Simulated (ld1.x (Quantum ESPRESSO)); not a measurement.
## Transferability test, PAW potential for scandium

- Element: scandium
- Generator: ld1.x (Quantum ESPRESSO) 7.5
- Type: PAW
- Functional: PBEsol
- Relativity: scalar-relativistic
- Frozen core: [Ne]
- Valence charge: 11
- Reference configuration: 3s2 3p6 3d1 4s1.5 4p0 (charge +0.5)
- Partial waves: 3s (bound): rcut 1.40, rcutus 1.65 bohr; 4s (bound): rcut 1.40, rcutus 1.65 bohr; 3p (bound): rcut 1.65, rcutus 2.20 bohr; 4p (bound, empty): rcut 1.65, rcutus 2.20 bohr; 3d (bound): rcut 1.45, rcutus 1.60 bohr; 3d channel at 0.3 Ry: rcut 1.45, rcutus 1.60 bohr
- Local potential: all-electron potential smoothed inside 1.35 bohr (lloc = -2)
- Core correction: Bessel-smoothed model core inside 0.85 bohr
- Augmentation charge: GAUSS, radius 1.00 bohr

Energies are relative to the spin-unpolarised reference configuration 3s2 3p6 3d1 4s1.5 4p0; without spin polarisation the order of configurations can differ from experiment.

Its overlap operator is not positive definite in a basis up to 400 Ry (lowest eigenvalue s -0.09, p -0.50), so the file is unfit for use: the generalised eigenproblem breaks down once the basis is large enough, and its test numbers describe a broken file.

```json
{"valence configuration": "3s2 3p6 3d1 4s2 4p0", "charge": "0", "ΔE all-electron (eV)": "-2.758", "error AE − PS (meV)": "+0.2"}
{"valence configuration": "3s2 3p6 3d1 4s1 4p0", "charge": "+1", "ΔE all-electron (eV)": "4.145", "error AE − PS (meV)": "-0.1"}
{"valence configuration": "3s2 3p6 3d1 4s0 4p0", "charge": "+2", "ΔE all-electron (eV)": "16.796", "error AE − PS (meV)": "+0.9"}
{"valence configuration": "3s2 3p6 3d1 4s1 4p1", "charge": "0", "ΔE all-electron (eV)": "0.033", "error AE − PS (meV)": "+14"}
{"valence configuration": "3s2 3p6 3d1.5 4s1.5 4p0", "charge": "0", "ΔE all-electron (eV)": "-2.082", "error AE − PS (meV)": "-0.5"}
{"valence configuration": "3s2 3p6 3d0 4s0 4p0", "charge": "+3", "ΔE all-electron (eV)": "41.613", "error AE − PS (meV)": "+15"}
{"valence configuration": "3s2 3p6 3d0 4s2 4p0", "charge": "+1", "ΔE all-electron (eV)": "5.638", "error AE − PS (meV)": "+17"}
```

Levels in the configuration 3s2 3p6 3d0 4s2 4p0:

| level | all-electron (eV) | pseudo (eV) |
| --- | --- | --- |
| 3s | -67.376 | -67.374 |
| 3p | -45.761 | -45.615 |
| 4s | -11.313 | -11.316 |

These tests converged, but a pseudo level misses the all-electron one widely, so the file describes the atom poorly there or has found another state: 3s2 3p6 3d0 4s0 4p0: empty 4p by 4.1 eV (a node warning on the way).

The ghost test of this file was not conclusive.

Run time: the run behind this took 1.6 s on one thread (processor not recorded).
